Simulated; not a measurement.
`[SiH3]C([SiH3])I` + `N[SiH](Cl)Cl` → `[SiH3]N[SiH](Cl)Cl` + `[SiH3]CI`  (ligand exchange at the Si–C bond)

Isolated molecules relaxed with PBE0-D4/def2-TZVP; ΔE leaves out vibrations. CCSD(T)/CBS is the MP2 limit (def2-TZVPP, def2-QZVPP) plus CCSD(T) − MP2 in def2-TZVPP, frozen cores. DFT in def2-TZVPP. B3LYP here is the variant with VWN-RPA as its local correlation; programs differ in this. Elements past krypton have def2 core potentials. For I outer-core shells are correlated without core-valence functions, which leaves a few kJ/mol of doubt a bond. Each species was taken in one conformer, which may not be the lowest.

```tsv
species	B3LYP-D4 energy (Eh)
`[SiH3]C([SiH3])I`	-919.20009
`N[SiH](Cl)Cl`	-1266.71620
`[SiH3]N[SiH](Cl)Cl`	-1557.46778
`[SiH3]CI`	-628.46764
```

Q: Work out ΔE.

A: ΔE = (-1557.46778) + (-628.46764) − (-919.20009) − (-1266.71620) = -0.01913 Eh = -0.52 eV. CCSD(T)/CBS gives -0.48 eV.

Largest T1 diagnostic among the species: 0.010.

The D4 term adds +0.05 eV with B3LYP and +0.03 eV with PBE0; it sums over pairs of atoms, weighted by their polarisabilities, and B3LYP, whose exchange is more repulsive, gets the larger term. In def2-TZVPP, CCSD(T) changes the Hartree–Fock value by +0.18 eV (the triples alone add +0.03 eV) and MP2 changes it by +0.20 eV.

Wall-clock times of runs on species here (7 to 11 atoms): PBE0-D4/def2-TZVPP single point (4 runs), 2.7 to 4.6 s each on 2 to 4 threads; CCSD(T)/def2-TZVPP single point (4 runs), 4.2 s to 3.2 min each on 2 to 4 threads, plus one NVIDIA H100 GPU for one of the runs. They ran on various AMD EPYC, Arm Neoverse and Intel Xeon processors. The hosts and some GPUs were shared with other jobs. The program was a development build.
